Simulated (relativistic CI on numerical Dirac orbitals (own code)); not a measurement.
**Slater and spin-orbit integrals, Cn²¹⁺**

Calculated at this level of theory: Dirac-Coulomb-Breit CI, separate exchange-only KLI orbitals for each configuration, a model potential for QED, unscaled Slater integrals (own radial code, finite nucleus).

Slater integrals F^k, G^k are unscaled and averaged over j, outside the closed core [Xe] 4f14 5d10 6p6; ζ comes from projecting the Hamiltonian with its Breit term on Σ l·s of the shell.

- 5f5 6s2: F^2(5f,5f) = 162840, F^4(5f,5f) = 110480, F^6(5f,5f) = 83016, ζ(5f) = 17970 cm⁻¹; <r>(5f) = 0.6274, <r^2>(5f) = 0.4486 (bohr units).
- 5f7: F^2(5f,5f) = 161580, F^4(5f,5f) = 109570, F^6(5f,5f) = 82293, ζ(5f) = 17570 cm⁻¹; <r>(5f) = 0.6325, <r^2>(5f) = 0.456 (bohr units).
- 5f6 6s: F^2(5f,5f) = 162210, F^4(5f,5f) = 110030, F^6(5f,5f) = 82655, ζ(5f) = 17769, G^3(5f,6s) = 61659 cm⁻¹; <r>(5f) = 0.6299, <r^2>(5f) = 0.4523, <r>(6s) = 0.8333, <r^2>(6s) = 0.7701 (bohr units).

Averages of the first 7 configurations, taken without configuration mixing, which lowers the lowest level and can move excited configurations by several eV; other configurations of the list can lie among them:

```tsv
Configuration	Parity	States	Average energy above the lowest level (eV)
5f5 6s2	odd	2002	27.2
5f7	odd	3432	96.7
5f6 6s	even	6006	60.6
5f6 7s	even	6006	315.2
5f4 6s2 7s	even	2002	252.0
5f5 6s 7s	odd	8008	282.2
5f3 6s2 7s2	odd	364	486.8
```

Run time: the run behind this took 2.7 s on one thread (processor not recorded).
